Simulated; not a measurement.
A set of 12 reactions (substitution), with CCSD(T)/CBS values in kJ/mol:

| reaction | ΔE |
| --- | --- |
| `FC(Cl)CI` + HI → `FC(I)CI` + HCl | -12.8 |
| `CCNCO` + H₂S → `CCNCS` + H₂O | -22.3 |
| `CC(O)(F)Br` + H₂Te → `OC(F)(Br)[TeH]` + CH₄ | 44.4 |
| `O=C(O)c1ccc2ccccc2c1` + `CBO` → `CBOC(=O)O` + `c1ccc2ccccc2c1` | 32.9 |
| `CO[SiH](C)C#N` + `[NH2][GeH]([Cl])[Cl]` → `C[NH][GeH]([Cl])[Cl]` + `CO[SiH2]C#N` | 88.3 |
| `CCOc1ccccc1` + CH₃SH → `CSc1ccccc1` + `CCO` | -17.9 |
| `C=CCCCCCCCC` + CH₃OH → `CCCCOC` + `C=CCCCC` | 25.9 |
| `C[S][GeH]([F])[Cl]` + `BN[SiH2]O` → `BN[SiH2]OC` + `[F][GeH]([SH])[Cl]` | 48.6 |
| `CC(F)(F)CF` + `CCN` → `CCNCF` + `CC(F)F` | 3.5 |
| `CCCCCSC` + `FCSS` → `CSSCF` + `CCCCSC` | -6.9 |
| `C[O][AlH][N](C)C` + `[OH][Al]([F])[O][SiH3]` → `C[O][Al]([F])[O][SiH3]` + `C[N](C)[AlH][OH]` | 1.2 |
| `CC(=O)OC(C)(C)C` + `C[N]=[W](=[O])([OH])[F]` → `C[N]=[W](=[O])([F])[O]C` + `CC(=O)OC(C)C` | 51.4 |

Computed with an electronic-structure code on PBE0-D4/def2-TZVP structures; ΔE is electronic, products minus reactants. CCSD(T)/CBS is the MP2 limit (def2-TZVPP, def2-QZVPP) plus CCSD(T) − MP2 in def2-TZVPP, frozen cores. This one scheme is used for every species. Functionals use def2-TZVPP. B3LYP here is the variant with VWN-RPA as its local correlation; programs differ in this. Elements past krypton have def2 core potentials. For Br, Ge, I, Te, W outer-core shells are correlated without core-valence functions, which leaves a few kJ/mol of doubt a bond. Scalar relativity is left out up to krypton. Each species was taken in one conformer, which may not be the lowest.

(1) Give the mean, mean absolute and largest difference (level minus CCSD(T)/CBS, kJ/mol) for: PBE-D4, r2SCAN-D4, B3LYP-D4, ωB97X-V, B2PLYP, PBE, PBE0, HF/def2-TZVPP, CCSD(T)/def2-TZVPP, HF/def2-QZVPP, MP2/def2-QZVPP, SCS-MP2/def2-QZVPP, HF/CBS(def2), MP2/CBS(def2). (Estimate.)

The largest T1 diagnostic in the set is 0.020, for `C[N]=[W](=[O])([OH])[F]` (customary mark 0.02).

CCSD(T)/CBS is a level of theory with its own doubt, and the functionals carry their triple-zeta basis error, so these figures describe this set and don't rank the functionals.

## Answers

(1) The calculation gave: 
| level | mean | mean absolute | largest |
| --- | --- | --- | --- |
| PBE-D4 | -2.2 | 4.1 | -8.4 |
| r2SCAN-D4 | 0.1 | 4.4 | -9.0 |
| B3LYP-D4 | -2.5 | 5.3 | -12.3 |
| ωB97X-V | 0.6 | 6.1 | 11.8 |
| B2PLYP | -1.5 | 5.4 | -11.9 |
| PBE | -2.4 | 5.5 | -12.8 |
| PBE0 | -0.3 | 5.5 | -9.2 |
| HF/def2-TZVPP | 0.0 | 14.9 | 30.5 |
| CCSD(T)/def2-TZVPP | 1.0 | 3.5 | 6.9 |
| HF/def2-QZVPP | -0.4 | 14.8 | 29.5 |
| MP2/def2-QZVPP | -0.8 | 3.8 | -8.8 |
| SCS-MP2/def2-QZVPP | -1.4 | 1.5 | -3.7 |
| HF/CBS(def2) | -0.4 | 14.8 | 29.4 |
| MP2/CBS(def2) | -1.1 | 5.2 | -10.9 |

Wall times of runs on species here (2 to 30 atoms): PBE-D4/def2-TZVPP single point (48 runs), 0.2 to 14 s each on 2 to 5 threads, plus one NVIDIA H100 GPU for 14 of the runs; CCSD(T)/def2-QZVPP single point (8 runs), 0.95 to 87 s each on 2 to 4 threads; MP2/def2-QZVPP single point (40 runs), 3.4 to 49 s each on 2 to 5 threads, plus one NVIDIA H100 GPU for 14 of the runs; PBE0-D4/def2-TZVP vibrational analysis (32 runs), 0.8 s to 6 min each on 2 to 4 threads, plus one NVIDIA H100 GPU for 2 of the runs. They ran on various AMD EPYC, Arm Neoverse and Intel Xeon processors (where recorded). Some hosts and some GPUs were shared, so the times are rough. The program was a development build.
